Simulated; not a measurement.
Ionisation ladder of hassium, from Hs5+ to Hs13+. Each ion is in the ground configuration listed by NIST, and IE = E(next ion) - E(this ion). Method: Dirac Kohn-Sham, PBEsol, spin-unpolarised, spherical densities, finite nucleus; open shells are shared between the two j in proportion to 2j + 1; Fermi nuclear charge, rms radius 5.97 fm (estimated from 0.836 A^(1/3) + 0.57 fm); computed with a radial shooting solver on a logarithmic mesh with Libxc functionals.

species,configuration,E (hartree),"IE, Delta-SCF (eV)",-e(HOMO) (eV),HOMO,<r> HOMO (bohr),"IE, NIST (eV)",kind,error (eV)
Hs5+,[Rn] 5f14 6d3,-42846.1335,63.049,55.427,6d5/2,1.73,64.0,semi-emp.,-0.951
Hs6+,[Rn] 5f14 6d2,-42843.8165,76.332,68.325,6d5/2,1.67,78.1,semi-emp.,-1.768
Hs7+,[Rn] 5f14 6d1,-42841.0114,90.136,81.774,6d5/2,1.62,91.7,semi-emp.,-1.564
Hs8+,[Rn] 5f14,-42837.6989,159.00,140.67,6p3/2,1.28,160,theory,-0.9
Hs9+,[Rn] 5f13,-42831.8559,183.65,160.12,6p3/2,1.25,174,theory,+9.7
Hs10+,[Rn] 5f12,-42825.1069,209.12,180.18,6p3/2,1.22,206,theory,+3.0
Hs11+,[Rn] 5f11,-42817.4220,235.36,200.80,6p3/2,1.20,227,theory,+8.4
Hs12+,[Rn] 5f10,-42808.7726,262.35,221.96,6p3/2,1.18,258,theory,+4.3
Hs13+,[Rn] 5f9,-42799.1316,290.04,243.64,6p3/2,1.15,285,theory,+5.0

Reference values: NIST Atomic Spectra Database (exp. = measured, semi-emp. = semi-empirical, theory = theoretical value adopted there). The ionisation energy per charge of the ion left behind rises most, in proportion, at Hs8+ ([Rn] 5f14), from 11.267 to 17.666 eV. Against the entries that are not theoretical the mean signed error is -1.8 % and the largest -2.3 %. Spin polarisation and multiplet splitting are left out, so open shells lie too high by an amount that depends on their filling. Sharing an open shell by 2j + 1 raises it above the true ground level by a part of the spin-orbit splitting, which enters the differences from NIST.

Beside tabulated values, note that spin-unpolarised runs miss the spin-polarisation part of the exchange energy of open shells.

Time and hardware: 10 timed runs behind this needed 0.17 to 2.8 s of wall time each (median 0.18 s), on one thread (processor not recorded).
